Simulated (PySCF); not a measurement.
**Checking a proposed structure**

A compound C4H11O2P gives the data below (simulated from a calculation) and was assigned the structure `COCP(C)(C)=O`.

$^{13}$C{$^{1}$H} NMR (computed): δ 38.2 (CH), 18.0 (CH3), 17.1 (CH3), 13.0 (CH3).

$^{1}$H NMR (600 MHz, computed): δ 2.15 (br s, 1H), 1.70 (m, 1H), 1.24 (m, 3H), 1.21 (m, 3H), 1.14 (m, 3H).

[PySCF 2.14.0 with density-fitted response routines: coordinates at the GFN2-xTB level; σ from GIAO-PBE0/pcSseg-1; no relativistic terms; a single conformation; equivalent nuclei averaged; in vacuum]

Chemical shifts δ = σref − σ; $^{1}$H (σ = 31.72 ppm), $^{13}$C (σ = 186.93 ppm) vs TMS, all at this level.

(1) Compare with the shifts computed for the proposed structure, pairing carbons in order of shift.

(2) Which isomer fits?

Results:

(1) Structure with atom numbers: `[CH3:1][O:2][CH2:3][P:4]([CH3:5])([CH3:6])=[O:7]`. Hydrogens are named by the atom that carries them.

```json
{"atom": "C3", "computed for proposal": "77.4", "given list": "38.2", "difference": "+39.2"}
{"atom": "C1", "computed for proposal": "62.1", "given list": "18.0", "difference": "+44.1"}
{"atom": "C5", "computed for proposal": "17.2", "given list": "17.1", "difference": "+0.1"}
{"atom": "C6", "computed for proposal": "17.2", "given list": "13.0", "difference": "+4.2"}
```

The rms difference is 29.6 ppm and the largest +44.1 ppm at C1 (methyl carbon bonded to O). The proposal also would give 3 carbon signals, not 4. The carbon types in order of shift don't match either: CH2, CH3, CH3, CH3 for the proposal against CH, CH3, CH3, CH3 in the data. The proposal doesn't fit.

(2) SMILES CC(C)[P@@](C)(=O)O.

δC 18.0, 17.1: methyl carbon; aliphatic region, no heteroatom directly attached. δC 13.0: methyl carbon bonded to P. δH 2.15: hydrogen on an oxygen bonded to P; labile proton, position sensitive to the medium. δH 1.24: hydrogen on a methyl carbon bonded to P.

This is the structure that produced the data.

OH and NH positions are those of a molecule without intermolecular hydrogen bonds; in solution they move with solvent, concentration and temperature, and exchange usually removes their couplings. Splittings by $^{31}$P in the carbon and heteronuclear signals aren't shown, as no couplings were computed. Shifts are as computed. Against solution values, carbons near 30 ppm lie about +3 ppm off and those near 130 ppm about +5 ppm. Of 1211 compounds with measured shifts, 218 miss one by over three times the rms of a fit or turn the order of signals round; such compounds aren't used in these exercises. No couplings were computed; multiplicities are counted from neighbouring protons, with m where these are inequivalent, close in shift, in a saturated or five-membered ring or joined by F or P, and br s for small geminal =CH2 splittings.

Run times: of two timed runs behind this (PBE0/pcSseg-1 NMR shielding; inputs of 18 atoms), the shorter needed 22 s of wall time and the longer 44 s, on one thread of AMD EPYC 9R14 or Intel Xeon Platinum 8259CL. The hosts were shared with other jobs, which can slow a run.
